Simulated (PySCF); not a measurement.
C5H9NSi.
Geometry (PBE0-D3(BJ)/def2-SVP, Å), atoms numbered from 1 in this order:
```
atom  x, y, z in Å
C1     3.1721   -0.3458    0.4421
C2     2.0238   -0.2546    0.0670
C3     0.6375   -0.1350   -0.3681
C4    -0.2696   -1.2292    0.2268
N5    -1.6302   -0.8313   -0.0705
Si6   -1.8470    0.8892   -0.1777
C7     0.0065    1.2367   -0.0366
H8     4.1924   -0.4213    0.7687
H9     0.6120   -0.2627   -1.4655
H10   -0.0612   -1.3162    1.3130
H11   -0.0227   -2.2039   -0.2269
H12   -2.3490   -1.5189    0.1101
H13   -2.4825    1.3296   -1.4607
H14   -2.6403    1.5138    0.9316
H15    0.2438    1.5143    1.0039
H16    0.3967    2.0334   -0.6857
```

All values: PBE0/pcSseg-1 and wB97X-D/def2-SVPD (PySCF, non-relativistic), on one gas-phase PBE0-D3(BJ)/def2-SVP geometry that isn't relaxed in the solvent. The solvent is an IEF-PCM continuum (Bondi radii, 1.10 Å for H, scaled by 1.2). Only the electrostatic response of the medium enters.

Gas phase at PBE0/pcSseg-1: HOMO -6.73 eV, LUMO 0.61 eV, dipole 0.74 D.

**Question.** What does the continuum do to the energy, the frontier levels and the dipole at PBE0/pcSseg-1 in chloroform?

**Answer.** 
| solvent | ε | E(solvent) − E(gas) (kcal/mol) | polarisation term (kcal/mol) | distortion of the solute (kcal/mol) | HOMO (eV) | LUMO (eV) | dipole (D) |
| --- | --- | --- | --- | --- | --- | --- | --- |
| chloroform | 4.711 | -3.18 | -3.37 | 0.19 | -6.64 | 0.68 | 0.88 |

The polarisation term is half the interaction of the solute with the surface charges that it induces; the rest is the cost of distorting the solute's density. The sum is the electrostatic part of solvation alone.

**Question.** Give the dipole vector in the frame of the coordinates (D, pointing from negative to positive charge), gas and chloroform.

**Answer.** Gas (-0.37, -0.55, 0.31), solvent (-0.49, -0.65, 0.34). Its length changes by +20 % and its direction by 4°.

**Question.** Which Hirshfeld charges (PBE0/pcSseg-1) respond most in chloroform (means over atoms taken as equivalent)?

**Answer.** 
```json
{"atoms": "C1", "environment": "terminal alkyne carbon", "gas (e)": "-0.129", "solvent (e)": "-0.140", "change": "-0.011"}
{"atoms": "H12", "environment": "N–H hydrogen", "gas (e)": "+0.119", "solvent (e)": "+0.126", "change": "+0.007"}
{"atoms": "H8", "environment": "alkyne hydrogen", "gas (e)": "+0.091", "solvent (e)": "+0.098", "change": "+0.007"}
{"atoms": "C2", "environment": "alkyne carbon", "gas (e)": "-0.037", "solvent (e)": "-0.043", "change": "-0.006"}
{"atoms": "H9", "environment": "methine hydrogen", "gas (e)": "+0.051", "solvent (e)": "+0.054", "change": "+0.003"}
{"atoms": "H13", "environment": "Si–H hydrogen", "gas (e)": "-0.090", "solvent (e)": "-0.093", "change": "-0.003"}
{"atoms": "H11", "environment": "methylene hydrogen", "gas (e)": "+0.041", "solvent (e)": "+0.044", "change": "+0.003"}
{"atoms": "H16", "environment": "methylene hydrogen", "gas (e)": "+0.044", "solvent (e)": "+0.046", "change": "+0.002"}
```

Gas phase at wB97X-D/def2-SVPD: HOMO -8.66 eV, LUMO 2.10 eV, dipole 0.72 D.

**Question.** What does the continuum do to the energy, the frontier levels and the dipole at wB97X-D/def2-SVPD in chloroform?

**Answer.** 
```tsv
solvent	ε	E(solvent) − E(gas) (kcal/mol)	polarisation term (kcal/mol)	distortion of the solute (kcal/mol)	HOMO (eV)	LUMO (eV)	dipole (D)
chloroform	4.711	-3.19	-3.42	0.23	-8.57	2.17	0.88
```

The atom shares or the degeneracy of the LUMO differ from the gas phase in chloroform, so that column needn't follow one orbital.

**Question.** How does the static polarisability (wB97X-D/def2-SVPD, frozen core, with the continuum's full static response) change?

**Answer.** 
```json
{"medium": "gas", "isotropic (au)": "89.7", "principal values (au)": "72.1, 79.8, 117.1", "⟨r²⟩ of the electrons (bohr²)": "1029.5"}
{"medium": "chloroform", "isotropic (au)": "111.2", "principal values (au)": "92.2, 99.8, 141.5", "⟨r²⟩ of the electrons (bohr²)": "1029.2"}
```

The isotropic value in chloroform is 1.24 times the gas-phase one; no cavity-field correction is applied. ⟨r²⟩ is taken about the centre of nuclear charge.

The run took 44 s of wall time on Arm Neoverse N1, one thread, shared host with 64 logical CPUs at a one-minute load of 57, and the process peaked at 0.91 GiB of memory. This is the whole shielding run at PBE0/pcSseg-1 in chloroform, SCF included.

Note: wB97X-D ran without an empirical dispersion term, which enters the total energy and its gradient alone.
